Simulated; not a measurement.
The numbers below are computed, except where a source is named.
The table gives one normalised radial function P(r) = r R(r) of Cf3+ in [Rn] 5f9 (r in bohr). Code: a radial shooting solver on a logarithmic mesh with Libxc functionals. Model: scalar-relativistic Kohn-Sham, PBE, spin-polarised, spherical densities, finite nucleus; open shells are filled with parallel spins first (spin-orbit coupling, left out, can overturn this in heavy ions); Fermi nuclear charge, rms radius 5.84 fm (estimated from 0.836 A^(1/3) + 0.57 fm).

r	P
0.000511	0.0000
0.0008127	0.0000
0.001303	0.0000
0.002072	0.0000
0.003322	0.0000
0.005283	0.0000
0.008403	0.0001
0.01347	0.0006
0.02142	0.0029
0.03407	0.0133
0.05463	0.0541
0.08688	0.1722
0.1393	0.3967
0.2215	0.5228
0.3523	0.1369
0.5648	-0.6706
0.8983	-1.0078
1.429	-0.6985
2.291	-0.2800
3.643	-0.0600
5.84	-0.0040
9.289	0.0000

Which n and l does it have? It may be an empty orbital.

Answer. n = 5, l = 3: the number of nodes gives n - l - 1 = 1, the rise at small r (about r^(l+1), flatter next to the nucleus through relativity) gives l, and the extent must fit the shell. The curve is that of 5f down; the table hardly tells the two spins apart. 5f down: eigenvalue -31.134 eV, 1 radial node at r = 0.384 bohr, <r> = 1.14 bohr, 90 % of the charge inside 1.82 bohr.

Time and hardware: the run behind this took 0.34 s on one thread (processor not recorded).
